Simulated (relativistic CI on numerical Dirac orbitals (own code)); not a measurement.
## Electric-dipole transitions in Es LIV

These numbers are calculated, not measured: Dirac-Coulomb-Breit CI, orbitals from a KLI potential per configuration, model QED, unscaled Slater integrals (own radial code, finite nucleus).

Configuration list (outside the closed core [Ar] 3d10): 4s²4p⁶4d¹⁰, 4s²4p⁶4d⁹4f, 4s²4p⁵4d¹⁰4f, 4s4p⁶4d¹⁰4f, 4s²4p⁶4d⁹5s, 4s²4p⁶4d⁹5p, 4s²4p⁶4d⁹5d, 4s²4p⁵4d¹⁰5s, 4s²4p⁶4d⁹5f, 4s²4p⁵4d¹⁰5p, 4s²4p⁶4d⁹5g, 4s²4p⁶4d⁹6s, 4s²4p⁵4d¹⁰5d, 4s4p⁶4d¹⁰5s, 4s²4p⁶4d⁹6p, 4s²4p⁵4d¹⁰5f, 4s²4p⁶4d⁹6d, 4p⁶4d¹⁰4f², 4p⁶4d⁹4f³, 4p⁵4d¹⁰4f³, 4p⁶4d⁹4f²5s, 4p⁶4d⁹4f²5p, 4p⁶4d⁹4f²5d. Double excitations out of closed p, d and f shells are left out; levels of such configurations are missing from the list, as are those of other unlisted configurations, and high levels can miss mixing partners. These lack a partner that the ground configuration has and come out too high: 4s²4p⁵4d¹⁰5s, 4s²4p⁶4d⁹5f, 4s²4p⁵4d¹⁰5p, 4s²4p⁶4d⁹5g, 4s²4p⁶4d⁹6s.

```
λ vac (nm)                  Lower                  Upper   A (s⁻¹)        gf  Branching (%)
   0.78185     4s²4p⁶4d¹⁰ ¹S0 [1]  4s²4p⁶4d⁹5f ¹P°1 [94]  6.57e+13  1.80e+00           99.0
   0.81780     4s²4p⁶4d¹⁰ ¹S0 [1]  4s²4p⁶4d⁹5f ¹P°1 [84]  9.26e+13  2.78e+00           99.5
   0.93673   4s²4p⁶4d⁹4f ³P°1 [3]  4s²4p⁶4d⁹5g ³D2 [101]  3.08e+13  2.03e+00           47.1
   0.93770  4s²4p⁶4d⁹4f ³F°2 [15]  4s²4p⁶4d⁹5g ³G3 [120]  3.27e+13  3.02e+00           50.8
   0.93810  4s²4p⁶4d⁹4f ³H°4 [14]  4s²4p⁶4d⁹5g ³I5 [116]  6.08e+13  8.82e+00           96.3
   0.93887   4s²4p⁶4d⁹4f ³D°2 [5]  4s²4p⁶4d⁹5g ³F3 [104]  2.99e+13  2.77e+00           46.5
   0.93920   4s²4p⁶4d⁹4f ³P°1 [3]  4s²4p⁶4d⁹5g ³D1 [100]  3.17e+13  1.26e+00           47.9
   0.93950   4s²4p⁶4d⁹4f ³H°5 [4]  4s²4p⁶4d⁹5g ³I6 [102]  6.05e+13  1.04e+01           96.2
   0.94047   4s²4p⁶4d⁹4f ³F°3 [6]  4s²4p⁶4d⁹5g ³G4 [105]  4.09e+13  4.88e+00           64.4
   0.94073   4s²4p⁶4d⁹4f ³G°4 [7]  4s²4p⁶4d⁹5g ³H5 [107]  5.12e+13  7.47e+00           81.3
   0.94157   4s²4p⁶4d⁹4f ³D°2 [5]  4s²4p⁶4d⁹5g ³D2 [101]  2.51e+13  1.67e+00           38.4
   0.94175  4s²4p⁶4d⁹4f ³G°3 [16]  4s²4p⁶4d⁹5g ³H4 [122]  5.03e+13  6.02e+00           80.0
   0.94188   4s²4p⁶4d⁹4f ³F°3 [6]  4s²4p⁶4d⁹5g ³F3 [104]  1.86e+13  1.73e+00           28.8
   0.95247   4s²4p⁶4d⁹4f ¹D°2 [9]  4s²4p⁶4d⁹5g ¹F3 [106]  4.13e+13  3.93e+00           65.1
   0.95248  4s²4p⁶4d⁹4f ³P°2 [17]  4s²4p⁶4d⁹5g ³D3 [117]  3.65e+13  3.47e+00           55.5
   0.95330   4s²4p⁶4d⁹4f ³H°6 [8]  4s²4p⁶4d⁹5g ³I7 [103]  6.18e+13  1.26e+01           99.7
   0.95397  4s²4p⁶4d⁹4f ³H°5 [18]  4s²4p⁶4d⁹5g ³I6 [121]  6.16e+13  1.09e+01           99.6
   0.95475  4s²4p⁶4d⁹4f ³F°3 [19]  4s²4p⁶4d⁹5g ³F4 [124]  4.92e+13  6.05e+00           77.9
   0.95502  4s²4p⁶4d⁹4f ³F°4 [10]  4s²4p⁶4d⁹5g ³G5 [108]  5.18e+13  7.79e+00           83.2
   0.95531  4s²4p⁶4d⁹4f ³G°4 [20]  4s²4p⁶4d⁹5g ³H5 [127]  5.67e+13  8.54e+00           91.6
   0.95626  4s²4p⁶4d⁹4f ³G°5 [11]  4s²4p⁶4d⁹5g ³H6 [109]  5.52e+13  9.85e+00           89.4
   0.95666  4s²4p⁶4d⁹4f ³D°3 [12]  4s²4p⁶4d⁹5g ¹G4 [110]  4.77e+13  5.88e+00           76.6
   0.96249  4s²4p⁶4d⁹4f ³D°1 [13]  4s²4p⁶4d⁹5g ¹D2 [111]  3.87e+13  2.69e+00           64.4
    1.7292  4s²4p⁶4d⁹4f ³H°5 [18]  4s²4p⁵4d¹⁰4f ³G4 [41]  1.15e+13  4.64e+00           62.2
    1.7310  4s²4p⁶4d⁹4f ³H°4 [14]  4s²4p⁵4d¹⁰4f ³G3 [38]  1.20e+13  3.77e+00           65.3
    2.7304     4s²4p⁶4d¹⁰ ¹S0 [1]  4s²4p⁶4d⁹4f ¹P°1 [21]  1.07e+13  3.59e+00          100.0
    3.2774   4s²4p⁶4d⁹4f ³H°5 [4]  4s²4p⁵4d¹⁰4f ³G4 [23]  2.32e+12  3.36e+00           78.6
    3.2803   4s²4p⁶4d⁹4f ³H°6 [8]  4s²4p⁵4d¹⁰4f ³G5 [26]  2.24e+12  3.98e+00           76.6
    3.2844  4s²4p⁶4d⁹4f ³G°5 [11]  4s²4p⁵4d¹⁰4f ³F4 [28]  1.68e+12  2.44e+00           56.2
    3.2919   4s²4p⁶4d⁹4f ³G°4 [7]  4s²4p⁵4d¹⁰4f ³F3 [25]  1.84e+12  2.09e+00           62.0
```

Terms are leading LS components. Brackets give the number of a level in order of energy, since labels repeat. The list gives strong lines, with weight on those to low levels, without lines whose two gauges differ by over a factor of 2.5, among the lowest 400 of 2658 levels, so that lines to higher ones, which can be the strongest, are missing. Levels whose partners in the same complex of configurations lie outside the list can be far off, and so can their lines. Rates are taken at the computed energies, electric ones in the length gauge.

At this charge energies of transitions that change n are usually good to better than 1 %, and those within a shell (Δn = 0) to a few per cent.

LS names give the leading component of a level, which can be under half, so a name can repeat, a term be missing and a line seem to break the LS rules.

Run time: the calculation behind this took 2.6 s (wall time) on one thread of Intel Xeon 6975P-C (Granite Rapids). The host was shared with other jobs.
